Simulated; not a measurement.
Values are calculated unless marked as measured or tabulated.
Valence configurations of Md I (all share [Rn]). Code: a radial shooting solver on a logarithmic mesh with Libxc functionals. Model: scalar-relativistic Kohn-Sham, LDA (Slater exchange, Perdew-Wang correlation), spin-polarised, spherical densities, finite nucleus; open shells are filled with parallel spins first (spin-orbit coupling, left out, can overturn this in heavy ions); Fermi nuclear charge, rms radius 5.89 fm (estimated from 0.836 A^(1/3) + 0.57 fm). Energies are relative to 5f13 7s2; eigenvalues in eV for spin up.

valence           E (eV)  moment (Bohr magnetons)    e(5f)   e(6d)   e(7p)   e(7s)
5f13 7s2           0.000                        1   -5.855       -       -  -4.307
5f14 7s1           0.598                        1   -0.837       -       -  -3.479
5f13 6d0.5 7s1.5   1.736                        2   -5.857  -0.821       -  -4.585
5f13 7s1 7p1       3.153                        3   -7.717       -  -1.943  -5.815
5f12 6d1 7s2       6.408                        3  -11.020  -1.901       -  -5.319
5f13 6d2           7.031                        3   -5.909  -1.171       -       -
5f12 7s2 7p1       7.445                        3  -13.772       -  -2.164  -6.714
5f12 6d1 7s1 7p1   9.733                        5  -12.644  -3.353  -2.194  -6.667
5f12 6d2 7p1      13.092                        5  -11.886  -2.999  -2.129       -
5f11 7s2 7p2      21.185                        5  -21.950       -  -3.187  -8.854

NIST lists [Rn] 5f13 7s2 as the ground configuration; this level of theory agrees among the configurations tried. The energies are those of spherical high-spin densities, not of single terms.

Cost: 10 timed runs behind this took 0.3 to 0.58 s of wall time each (median 0.32 s), on one thread (processor not recorded).
